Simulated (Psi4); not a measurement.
Li$_{2}$, charge +1, doublet, geometry from GFN2-xTB (such geometries of metal compounds can be far from the true shape) (a state made from the parent by changing its charge; the spin is typed, not shown lowest).

The Psi4 input:
```
memory 2 GB

molecule {
1 2
Li   -0.00000000   -0.00000000   -1.37032182
Li    0.00000000    0.00000000    1.37032182
}

set {
  basis 6-31g*
  reference uhf
}

energy('scf')
print_variables()
```

**Question.** What total energy does HF/6-31G* (Psi4) give?

**Answer.** -29.417830 Ry

**Question.** What number of basis functions does HF/6-31G* give?

**Answer.** 30

**Question.** What is the computed <S^2> (HF/6-31G*)?

**Answer.** 0.750

**Question.** Give the nuclear repulsion energy at the level HF/6-31G*.

**Answer.** 1.7378 Eh

These values belong to the state on which the SCF converged, which isn't shown to be the lowest.
